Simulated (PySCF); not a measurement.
PySCF input (TPSS/def2-TZVPD):

```python
from pyscf import gto, scf, dft

mol = gto.M(
    atom='''
    F    -1.32388716   -0.37054190    0.06138857
    Si   -0.01157226    0.43205305   -0.00961660
    F     1.34188846   -0.30154062   -0.04642942
    ''',
    basis='def2-tzvpd',
    charge=1,
    spin=1,
    verbose=4,
)

mf = dft.UKS(mol, xc='tpss').density_fit(auxbasis='def2-universal-jkfit')
mf.grids.level = 3
mf.conv_tol = 1e-9
mf.max_cycle = 100
mf.max_memory = 1500
mf.kernel()
if not mf.converged:
    mf = mf.newton()
    mf.kernel(mf.make_rdm1())
for _ in range(2):
    mo, _, stable, _ = mf.stability(return_status=True)
    if stable:
        break
    mf.kernel(mf.make_rdm1(mo, mf.mo_occ))
mf.analyze()
```

Output:

```
PySCF version 2.14.0

[INPUT] verbose = 4
[INPUT] num. atoms = 3
[INPUT] num. electrons = 31
[INPUT] charge = 1
[INPUT] spin (= nelec alpha-beta = 2S) = 1
[INPUT] symmetry False subgroup None
[INPUT] Mole.unit = angstrom
[INPUT] Symbol           X                Y                Z      unit          X                Y                Z       unit  Magmom
[INPUT]  1 F     -1.323887160000  -0.370541900000   0.061388570000 AA   -2.501784152228  -0.700222708676   0.116007584479 Bohr   0.0
[INPUT]  2 Si    -0.011572260000   0.432053050000  -0.009616600000 AA   -0.021868402042   0.816461935783  -0.018172740249 Bohr   0.0
[INPUT]  3 F      1.341888460000  -0.301540620000  -0.046429420000 AA    2.535801679114  -0.569829187232  -0.087738887922 Bohr   0.0

nuclear repulsion = 102.657444291703
number of shells = 43
number of NR pGTOs = 179
number of NR cGTOs = 123
basis = def2-tzvpd
ecp = {}

******** <class 'pyscf.df.df_jk.DFUKS'> ********
method = DFUKS
initial guess = minao
damping factor = 0
level_shift factor = 0
DIIS = <class 'pyscf.scf.diis.CDIIS'>
diis_start_cycle = 1
diis_space = 8
diis_damp = 0
SCF conv_tol = 1e-09
SCF conv_tol_grad = None
SCF max_cycles = 100
direct_scf = False
number electrons alpha = 16  beta = 15
XC library pyscf.dft.libxc version 7.1.2
    S. Lehtola, C. Steigemann, M. J. T. Oliveira, and M. A. L. Marques,  SoftwareX 7, 1–5 (2018)
XC functionals = tpss
    J. Tao, J. P. Perdew, V. N. Staroverov, and G. E. Scuseria,  Phys. Rev. Lett. 91, 146401 (2003)
    J. P. Perdew, J. Tao, V. N. Staroverov, and G. E. Scuseria,  J. Chem. Phys. 120, 6898 (2004)
    J. Tao, J. P. Perdew, V. N. Staroverov, and G. E. Scuseria,  Phys. Rev. Lett. 91, 146401 (2003)
    J. P. Perdew, J. Tao, V. N. Staroverov, and G. E. Scuseria,  J. Chem. Phys. 120, 6898 (2004)
radial grids:
    Treutler-Ahlrichs [JCP 102, 346 (1995); DOI:10.1063/1.469408] (M4) radial grids

becke partition: Becke, JCP 88, 2547 (1988); DOI:10.1063/1.454033
pruning grids: <function nwchem_prune>
grids dens level: 3
symmetrized grids: False
atomic radii adjust function: <function treutler_atomic_radii_adjust>
small_rho_cutoff = 0
Set gradient conv threshold to 3.16228e-05
tot grids = 47704
init E= -489.64335572423
  alpha nocc = 16  HOMO = -0.252465401092763  LUMO = -0.0970240353425282
  beta  nocc = 15  HOMO = -0.498788575610268  LUMO = -0.252465401092763

WARN: HOMO -0.252465401092763 >= LUMO -0.252465401092763

cycle= 1 E= -488.891042325916  delta_E= 0.752  |g|= 0.577  |ddm|= 1.24
[...]
  beta  nocc = 15  HOMO = -0.68071325136155  LUMO = -0.50091827806115
  HOMO = -0.582181629522  LUMO = -0.500918278061  gap/eV = 2.21129
Extra cycle  E= -489.018679652291  delta_E= 5.12e-12  |g|= 6.29e-06  |ddm|= 8.65e-06
converged SCF energy = -489.018679652291  <S^2> = 0.75229247  2S+1 = 2.0022912
uhf_internal: lowest eigs of H = [1.20543442 1.21323638 1.21615591]
<class 'pyscf.df.df_jk.DFUKS'> wavefunction is stable in the internal stability analysis
**** SCF Summaries ****
Total Energy =                        -489.018679652291041
Nuclear Repulsion Energy =             102.657444291703484
One-electron Energy =                 -874.223248003270555
Two-electron Energy =                  282.547124059275973
Two-electron Coulomb Energy =          324.200380895722105
DFT Exchange-Correlation Energy =      -41.653256836446118
HOMO-LUMO gap [eV] =                     2.211288425883155
**** MO energy ****
                             alpha | beta                alpha | beta
MO #1   energy= -66.1075980890357  | -66.1038979362889  occ= 1 | 1
MO #2   energy= -24.7364324214286  | -24.7330004153014  occ= 1 | 1
MO #3   energy= -24.7364283437506  | -24.7329963422857  occ= 1 | 1
MO #4   energy= -5.53186572440736  | -5.52706780629426  occ= 1 | 1
MO #5   energy= -3.91078001578576  | -3.90619970938744  occ= 1 | 1
MO #6   energy= -3.90635458285031  | -3.89999331236126  occ= 1 | 1
MO #7   energy= -3.90375561488447  | -3.8985683490987   occ= 1 | 1
MO #8   energy= -1.45218933474187  | -1.44488212198732  occ= 1 | 1
MO #9   energy= -1.43727435191056  | -1.43001217910622  occ= 1 | 1
MO #10  energy= -0.819638579590276 | -0.802456871643055 occ= 1 | 1
MO #11  energy= -0.759968934629802 | -0.746836524689869 occ= 1 | 1
MO #12  energy= -0.719994505113093 | -0.713692586508262 occ= 1 | 1
MO #13  energy= -0.717507437582762 | -0.711650634487906 occ= 1 | 1
MO #14  energy= -0.692940628543731 | -0.691770927106482 occ= 1 | 1
MO #15  energy= -0.684043943579242 | -0.68071325136155  occ= 1 | 1
MO #16  energy= -0.582181629522111 | -0.50091827806115  occ= 1 | 0
MO #17  energy= -0.399507974206109 | -0.34783386566555  occ= 0 | 0
MO #18  energy= -0.279298459958207 | -0.252884346908108 occ= 0 | 0
MO #19  energy= -0.251065179818088 | -0.213767514837225 occ= 0 | 0
MO #20  energy= -0.150704086858578 | -0.132576141297374 occ= 0 | 0
MO #21  energy= -0.118099462941676 | -0.0986605437041927 occ= 0 | 0
MO #22  energy= -0.105153953339382 | -0.0913509539535539 occ= 0 | 0
MO #23  energy= -0.0884996070719034 | -0.0775966069004134 occ= 0 | 0
MO #24  energy= -0.0840338928197138 | -0.0743512281914782 occ= 0 | 0
MO #25  energy= -0.0818401406667179 | -0.0727249441077043 occ= 0 | 0
MO #26  energy= -0.0765509726995203 | -0.0622733917686499 occ= 0 | 0
MO #27  energy= -0.0608514755598146 | -0.0549083280018658 occ= 0 | 0
MO #28  energy= -0.042384959587371 | -0.0298307090545814 occ= 0 | 0
MO #29  energy= 0.00606297842914039 | 0.0142624878467538 occ= 0 | 0
MO #30  energy= 0.00787101853054767 | 0.0161376304916905 occ= 0 | 0
MO #31  energy= 0.0226768301326681 | 0.0315235297942388 occ= 0 | 0
MO #32  energy= 0.0407822288727855 | 0.0721682788296972 occ= 0 | 0
MO #33  energy= 0.0539454371286808 | 0.0803269948204019 occ= 0 | 0
MO #34  energy= 0.0682826887643874 | 0.0810075960225853 occ= 0 | 0
MO #35  energy= 0.0893363494854064 | 0.0990430202718246 occ= 0 | 0
MO #36  energy= 0.0912725165293172 | 0.102383906197651  occ= 0 | 0
MO #37  energy= 0.0951818184157261 | 0.113140525264732  occ= 0 | 0
MO #38  energy= 0.129289310927646  | 0.137193415418547  occ= 0 | 0
MO #39  energy= 0.157067483650514  | 0.160650326921642  occ= 0 | 0
MO #40  energy= 0.177995884994749  | 0.188050716083069  occ= 0 | 0
MO #41  energy= 0.240308346966359  | 0.251613723201369  occ= 0 | 0
MO #42  energy= 0.251908816101258  | 0.260281147952172  occ= 0 | 0
MO #43  energy= 0.263192673852195  | 0.270465896962259  occ= 0 | 0
MO #44  energy= 0.297620785495455  | 0.314182571373275  occ= 0 | 0
MO #45  energy= 0.339889323426921  | 0.340446907960057  occ= 0 | 0
MO #46  energy= 0.350374752254675  | 0.35637790712356   occ= 0 | 0
MO #47  energy= 0.372672688480466  | 0.377768321424769  occ= 0 | 0
MO #48  energy= 0.385763444714228  | 0.388040494996138  occ= 0 | 0
MO #49  energy= 0.396393671759113  | 0.399674149277518  occ= 0 | 0
MO #50  energy= 0.438324817960289  | 0.442309530939371  occ= 0 | 0
MO #51  energy= 0.455968477984866  | 0.465854239421056  occ= 0 | 0
MO #52  energy= 0.493039311902954  | 0.501415975708294  occ= 0 | 0
MO #53  energy= 0.565295118115789  | 0.579880487553022  occ= 0 | 0
MO #54  energy= 0.612023590361038  | 0.619776654111372  occ= 0 | 0
MO #55  energy= 0.615000134770604  | 0.626363377771224  occ= 0 | 0
MO #56  energy= 0.668715829342518  | 0.685455032172332  occ= 0 | 0
MO #57  energy= 0.681641329439989  | 0.703336329651682  occ= 0 | 0
MO #58  energy= 0.705290848667923  | 0.724896883915331  occ= 0 | 0
MO #59  energy= 0.737661145944174  | 0.747294411713191  occ= 0 | 0
MO #60  energy= 0.750557456863097  | 0.763850278254946  occ= 0 | 0
MO #61  energy= 0.77707961659055   | 0.795702083807282  occ= 0 | 0
MO #62  energy= 0.805667696954113  | 0.814131858722759  occ= 0 | 0
MO #63  energy= 0.82998756143429   | 0.859218976889127  occ= 0 | 0
MO #64  energy= 0.839707489216099  | 0.861067672432326  occ= 0 | 0
MO #65  energy= 0.856818246872075  | 0.861397382661194  occ= 0 | 0
MO #66  energy= 0.877111527895495  | 0.893217276801447  occ= 0 | 0
MO #67  energy= 0.922706297856494  | 0.937310203968987  occ= 0 | 0
MO #68  energy= 0.93842147713853   | 0.94664701134006   occ= 0 | 0
MO #69  energy= 1.06288264564906   | 1.08792506215285   occ= 0 | 0
MO #70  energy= 1.09895723902673   | 1.11214500510275   occ= 0 | 0
MO #71  energy= 1.12713141010188   | 1.14859302838664   occ= 0 | 0
MO #72  energy= 1.19878320714789   | 1.21422788708256   occ= 0 | 0
MO #73  energy= 1.20963111756464   | 1.21539249761706   occ= 0 | 0
MO #74  energy= 1.32498651042025   | 1.34919619346373   occ= 0 | 0
MO #75  energy= 1.46606542656387   | 1.48015509767647   occ= 0 | 0
MO #76  energy= 1.90538033912248   | 1.90658112246529   occ= 0 | 0
MO #77  energy= 1.92620836367826   | 1.92964390450451   occ= 0 | 0
MO #78  energy= 1.95142574761242   | 1.95720457917967   occ= 0 | 0
MO #79  energy= 1.96254714141819   | 1.96609635603065   occ= 0 | 0
MO #80  energy= 2.08457598500776   | 2.08952134072281   occ= 0 | 0
MO #81  energy= 2.12899749595073   | 2.139241536602     occ= 0 | 0
MO #82  energy= 2.16965031872136   | 2.17660860522716   occ= 0 | 0
MO #83  energy= 2.34796233657068   | 2.35641958802914   occ= 0 | 0
MO #84  energy= 2.40044070418931   | 2.40792921175112   occ= 0 | 0
MO #85  energy= 2.53739914451035   | 2.54518936117336   occ= 0 | 0
MO #86  energy= 2.97117931460375   | 2.97413653270213   occ= 0 | 0
MO #87  energy= 3.03732385729731   | 3.0404349594827    occ= 0 | 0
MO #88  energy= 3.11257011142822   | 3.1174353770397    occ= 0 | 0
MO #89  energy= 3.11438585258721   | 3.12109215762706   occ= 0 | 0
MO #90  energy= 3.47513439301019   | 3.48457301169948   occ= 0 | 0
MO #91  energy= 3.58759907806598   | 3.59624838295081   occ= 0 | 0
MO #92  energy= 3.89030038081755   | 3.89895209061479   occ= 0 | 0
MO #93  energy= 3.96256555577738   | 3.97032759789705   occ= 0 | 0
MO #94  energy= 5.63955404398742   | 5.65396244541156   occ= 0 | 0
MO #95  energy= 5.80682753314755   | 5.82162995037296   occ= 0 | 0
MO #96  energy= 6.0548925926358    | 6.06276845526546   occ= 0 | 0
MO #97  energy= 6.52774212458424   | 6.53287089960834   occ= 0 | 0
MO #98  energy= 6.53735401903012   | 6.54030868400206   occ= 0 | 0
MO #99  energy= 6.54046919852676   | 6.54581265806299   occ= 0 | 0
MO #100 energy= 6.54164380922454   | 6.54594320664165   occ= 0 | 0
MO #101 energy= 6.54442402000187   | 6.5483922653993    occ= 0 | 0
MO #102 energy= 6.56514574126274   | 6.57201614469674   occ= 0 | 0
MO #103 energy= 6.58559922967838   | 6.59261995406971   occ= 0 | 0
MO #104 energy= 6.59105068963093   | 6.59625592597687   occ= 0 | 0
[...]
```
